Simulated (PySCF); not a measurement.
# Nd(CO3) at several levels of theory

Computed with PySCF 2.14.0 (density fitting, no spin-orbit coupling) at the geometry relaxed with PBE0:

```xyz
5
Nd(CO3) (singlet in the valence; each metal's 4f electrons, 4 of them, lie in its core potential, out of spins and levels)
Nd    0.0000    0.0000   -0.5374
O     1.1098    0.0000    1.4005
O    -1.1098    0.0000    1.4005
C     0.0000    0.0000    2.1637
O     0.0000    0.0000    3.3679
```

```json
{"level": "PBE0", "basis": "Nd lcecp-0-SVP with ECP50, O def2-SVP, C def2-SVP", "state": "singlet", "HOMO (eV)": "–", "gap (eV)": "–", "charge on Nd1 (e)": "0.97", "population of f-type functions on Nd1 (polarisation alone where 4f lies in the core)": "0.04", "dipole about the centre of mass (D)": "13.35", "largest force component (eV/Å)": "0.00"}
{"level": "revPBE", "basis": "the same", "state": "singlet", "HOMO (eV)": "–", "gap (eV)": "–", "charge on Nd1 (e)": "0.83", "population of f-type functions on Nd1 (polarisation alone where 4f lies in the core)": "0.04", "dipole about the centre of mass (D)": "12.18", "largest force component (eV/Å)": "1.54"}
{"level": "PBE0", "basis": "Nd lcecp-0-TZVP with ECP50, O def2-TZVP, C def2-TZVP", "state": "singlet", "HOMO (eV)": "–", "gap (eV)": "–", "charge on Nd1 (e)": "1.16", "population of f-type functions on Nd1 (polarisation alone where 4f lies in the core)": "0.05", "dipole about the centre of mass (D)": "13.95", "largest force component (eV/Å)": "0.46"}
```

In the lcecp rows the 4f levels are missing from HOMO and gap, and the state counts the valence alone.

Charges are Mulliken's, which hang on the basis. The relaxation used the grid (50, 194), these runs (75, 302) or, all-electron (x2c bases, spin-free X2C Hamiltonian), (99, 590).

**Question.** What does B3LYP with Nd lcecp-0-SVP with ECP50, O def2-SVP, C def2-SVP give here?

**Answer.** state singlet, charge on Nd1 (e) 0.92, population of f-type functions on Nd1 (polarisation alone where 4f lies in the core) 0.04, dipole about the centre of mass (D) 13.06, largest force component (eV/Å) 0.41. Time: 3.5 s on 2 threads of Arm Neoverse V2, with other jobs on the host, from an already converged density.

An lcecp potential fixes the number of 4f electrons, so in runs with it no electron can move into or out of that shell; real Nd(II) is rare or takes another configuration.
